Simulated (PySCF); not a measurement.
Species: C₆H₉F₃P (charge +1).
Z-matrix (Å and degrees, GFN2-xTB geometry), rows numbered from 1:
```
C 
C   1  1.5275
C   2  1.5213  1  113.86
P   2  1.8570  1  106.62  3   120.17
C   4  1.8030  2  125.35  1  -137.70
C   5  1.3274  4   67.80  2    93.68
C   6  1.4954  4  146.69  5   176.78
F   7  1.3318  6  110.37  4    50.77
F   7  1.3383  6  109.20  4   -67.28
F   7  1.3222  6  112.02  4   172.37
H   1  1.0878  2  109.01  3    65.46
H   1  1.0900  2  111.87  3  -175.78
H   1  1.0888  2  111.28  3   -53.58
H   2  1.0961  1  110.03  3  -124.41
H   3  1.0890  2  111.64  1    56.18
H   3  1.0891  2  111.81  1   178.71
H   3  1.0877  2  108.76  1   -62.44
H   4  1.3832  2  119.25  1    49.58
H   5  1.0721  4  148.00  6  -179.01
```

Definitions: NICS(0) = −σiso at the ring centroid; NICS(1) = −σiso and NICS(1)zz = −σzz at ±1 Å along the ring normal z. Level: GIAO PBE0/pcSseg-1 (PySCF, non-relativistic, gas phase) on the GFN2-xTB geometry, one conformer.

Ring bond lengths (Å), with Mayer bond orders in brackets: P4–C5 1.803 (1.01), C5–C6 1.327 (1.53), C6–P4 1.790 (0.98).

**Question.** What do the NICS probes read (ppm)?

**Answer.** 
```csv
ring,type,NICS(0),"NICS(1), two faces","NICS(1)zz, two faces",rms pucker (Å),"centre to ring atoms, mean (Å)"
P4–C5–C6,"3-membered ring with P; formal bonds 1 double, 2 single",-25.3,-10.3 / -10.2,-17.6 / -18.3,0.00,0.95
```

**Question.** What can be read from them?

**Answer.** 
- P4–C5–C6: mean NICS(1)zz -17.9 ppm, shielded. P4 has four or more neighbours, and the NICS criterion for π rings isn't applied. NICS(0) lies 15 ppm below the mean NICS(1).

**Question.** What are the shieldings of the ring atoms and their hydrogens in the same run (means over atoms taken as equivalent)?

**Answer.** 
| atoms | environment | σ isotropic (ppm) | principal values of the symmetric part, first atom (ppm) |
| --- | --- | --- | --- |
| P4 | phosphonium phosphorus | 473.6 | 255.8, 316.7, 848.4 |
| C5 | alkene CH carbon | 52.4 | -74.7, 61.8, 170.0 |
| C6 | fully substituted alkene carbon | 49.8 | -89.1, 73.3, 165.3 |
| H18 | P–H hydrogen | 26.24 | 19.8, 22.3, 36.6 |
| H19 | vinylic hydrogen | 22.90 | 20.3, 21.9, 26.5 |

Time: 53 s of wall time; peak memory 1.1 GiB. Hardware: one thread of an Intel Xeon Platinum 8488C, no GPU, shared host with 192 logical CPUs at a one-minute load of 77. This is the whole shielding run at PBE0/pcSseg-1, SCF included.
